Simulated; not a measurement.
Start from `BN([SiH3])[SiH2]C` and change one atom or group to get `BN([SiH3])[SiH2]Cl`.

PBE0-D4/def2-TZVP geometries, multiplicity 1. Each molecule was computed in one conformer, which needn't be the lowest.

```tsv
property	`BN([SiH3])[SiH2]C`
HOMO energy (PBE0/def2-TZVPP) / eV	-8.27
HOMO–LUMO gap (B3LYP/def2-TZVPP) / eV	7.30
HOMO energy (ωB97M-V/def2-TZVPP) / eV	-10.51
LUMO energy (PBE/def2-TZVPP) / eV	-1.50
size of the dipole moment (ωB97M-V/def2-TZVPP) / D	1.12
zero-point energy (PBE0-D4/def2-TZVP) / kJ/mol	282.4
```

(1) Give the same properties after the change, and the shifts. (Estimate.)

## Answers

(1) The program gave:
| property | `BN([SiH3])[SiH2]Cl` | shift |
| --- | --- | --- |
| HOMO energy (PBE0/def2-TZVPP) / eV | -8.79 | -0.52 |
| HOMO–LUMO gap (B3LYP/def2-TZVPP) / eV | 7.46 | 0.16 |
| HOMO energy (ωB97M-V/def2-TZVPP) / eV | -11.04 | -0.53 |
| LUMO energy (PBE/def2-TZVPP) / eV | -1.86 | -0.36 |
| size of the dipole moment (ωB97M-V/def2-TZVPP) / D | 1.08 | -0.04 |
| zero-point energy (PBE0-D4/def2-TZVP) / kJ/mol | 191.3 | -91.1 |

With PBE0 the HOMO falls by 0.52 eV and the LUMO falls by 0.35 eV, so the gap widens by about 0.17 eV. PBE moves the HOMO by -0.48 eV and ωB97M-V by -0.53 eV. The zero-point energy changes by -91.1 kJ/mol with -9 modes. Dipoles are sizes alone; their direction can turn.

B3LYP here is the variant with VWN-RPA as its local correlation; programs differ in this.

Positive LUMOs are unbound, so they and the gaps depend on the basis.

Wall-clock times of runs on species here (12 to 15 atoms): PBE0-D4/def2-TZVPP single point (2 runs), 3 to 3.4 s each on 2 to 4 threads, plus one NVIDIA H100 GPU for one of the runs; PBE0-D4/def2-TZVP vibrational analysis (2 runs), 90 s to 2.8 min each on 2 to 4 threads, plus one NVIDIA H100 GPU for one of the runs. They ran on AMD EPYC 7R13 or Arm Neoverse V2. The hosts and some GPUs were shared with other jobs. The program was a development build.
